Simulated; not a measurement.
Se IV, configuration [Ar] 3d10 4p1 4f2 (not the ground configuration). All-electron calculation, scalar-relativistic Kohn-Sham, PBE, spin-polarised, spherical densities, finite nucleus; open shells are filled with parallel spins first; Fermi nuclear charge, rms radius 4.14 fm. Program: a radial shooting solver on a logarithmic mesh with Libxc functionals.

Unscreened Slater integrals over Kohn-Sham orbitals (eV). They are taken over the spin-up orbitals.

integral,value
"F0(4f,4f)",6.9776
"F2(4f,4f)",3.7536
"F4(4f,4f)",2.4681
"F6(4f,4f)",1.8126
"F0(4f,4p)",8.5588
"F2(4f,4p)",3.2541
"G2(4f,4p)",2.2944
"G4(4f,4p)",1.5240
"F0(4f,3d)",8.9016
"F2(4f,3d)",0.72297
"F4(4f,3d)",0.19597
"G1(4f,3d)",0.20079
"G3(4f,3d)",0.11361
"G5(4f,3d)",0.077436
"F0(4f,3p)",8.9067
"F2(4f,3p)",0.63844
"G2(4f,3p)",0.086205
"G4(4f,3p)",0.055348
"F0(4p,4p)",13.897
"F2(4p,4p)",7.4042
"F0(4p,3d)",17.832
"F2(4p,3d)",4.1709
"G1(4p,3d)",1.4944
"G3(4p,3d)",1.3820
"F0(4p,3p)",17.928
"F2(4p,3p)",3.9566
"G0(4p,3p)",1.0365
"G2(4p,3p)",1.2130
"F0(3d,3d)",40.291
"F2(3d,3d)",19.205
"F4(3d,3d)",12.063
"F0(3d,3p)",40.847
"F2(3d,3p)",19.591
"G1(3d,3p)",23.776
"G3(3d,3p)",14.699
"F0(3p,3p)",41.801
"F2(3p,3p)",20.957

Derived for the open shells (J is the average intra-shell exchange parameter used in DFT+U). 4p: J = F2/5 = 1.481 eV. 4f: F4/F2 = 0.658, F6/F2 = 0.483, J = (286 F2 + 195 F4 + 250 F6)/6435 = 0.3120 eV.

Cost: the run behind this took 0.21 s of wall time on one thread of Intel Xeon Platinum 8488C. The host was shared, so the time is rough.
